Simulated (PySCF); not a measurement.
`[CH3][Sn]([CH3])([CH3])[Cl]`. Method: PBE0-D3(BJ)/def2-SVP geometry optimisation, gas phase, def2 core potentials past Kr in PySCF 2.14.0.

```
atom  x, y, z in Å
C1    -1.0076    1.7617   -0.4689
Sn2    0.0989    0.1115    0.3326
C3     1.9329   -0.2825   -0.7009
C4    -1.0853   -1.6440    0.6564
Cl5    0.7645    0.8055    2.5039
H6    -1.3336    1.5401   -1.4956
H7    -1.8911    1.9516    0.1561
H8    -0.3759    2.6607   -0.4775
H9     2.4982   -1.0541   -0.1601
H10    1.7303   -0.6340   -1.7230
H11    2.5364    0.6344   -0.7477
H12   -1.4425   -2.0489   -0.3016
H13   -1.9488   -1.3971    1.2894
H14   -0.4770   -2.4052    1.1640
```

(1) What is the longest distance between nuclei?

(2) Where is the centre of mass (commonest isotopes), and what is the radius of gyration?

(3) How far apart are these pairs, which share no bond: C1···H14, Sn2···H12, Sn2···H13, H6···H12, H7···H11, H10···H14?

(4) Give the dihedral angles C1–Sn2–C4–H13, C1–Sn2–C3–H10, Cl5–Sn2–C3–H11, H6–C1–Sn2–C4, C4–Sn2–C3–H9.

(5) What are the angles H6–C1–H7, Sn2–C1–H7, C3–Sn2–C4, Sn2–C3–H11, Sn2–C4–H12, Sn2–C4–H14, H12–C4–H14?

(6) What is the repulsion energy of the bare nuclei, Σ ZA·ZB/RAB?

(7) Write the matrix of distances between heavy atoms (Å, lower triangle).

Answers

(1) H7···H9, H11···H13 and H8···H14, 5.329 Å down to 5.326 Å.

(2) Mass 199.941 u; centre at (0.180, 0.194, 0.595) Å; Rg = √(Σ m r²/M) = 1.437 Å. As Ia + Ib + Ic = 2 Σ m r², the three principal moments sum to 826.1 u·Å².

(3) C1···H14 4.507 Å (3 bonds apart); Sn2···H12 2.729 Å (2 bonds apart); Sn2···H13 2.717 Å (2 bonds apart); H6···H12 3.784 Å (4 bonds apart); H7···H11 4.707 Å (4 bonds apart); H10···H14 4.043 Å (4 bonds apart).

(4) C1–Sn2–C4–H13 -55° (synclinal); C1–Sn2–C3–H10 -67° (synclinal); Cl5–Sn2–C3–H11 -61° (synclinal); H6–C1–Sn2–C4 -68° (synclinal); C4–Sn2–C3–H9 -55° (synclinal). Dihedral signs follow IUPAC: positive where, seen along the central bond, the front bond turns clockwise onto the rear one.

(5) From the scalar product of the two bond vectors; for H6–C1–H7 it is -0.3957 Å² over 1.0998 × 1.0988 Å², cos θ = -0.3275. H6–C1–H7 109.1°; Sn2–C1–H7 109.6°; C3–Sn2–C4 113.3°; Sn2–C3–H11 109.7°; Sn2–C4–H12 110.5°; Sn2–C4–H14 109.4°; H12–C4–H14 109.1°.

(6) 627.16 Eh over 91 pairs, with full nuclear charges and distances in bohr; the largest single term is 189.41 Eh (Sn2 with Cl5).

(7) 
```
C1    0.000
Sn2   2.142  0.000
C3    3.589  2.142  0.000
C4    3.588  2.142  3.578  0.000
Cl5   3.591  2.375  3.580  3.583  0.000
```

PBE0-D3(BJ)/def2-SVP frequencies: not computed here.

The PBE0-D3(BJ)/def2-SVP geometry optimisation behind this (14 atoms in its input) needed 90 s on one thread of Intel Xeon Platinum 8488C, with a peak memory of 0.58 GiB. The host was shared with other jobs, which can slow a run.
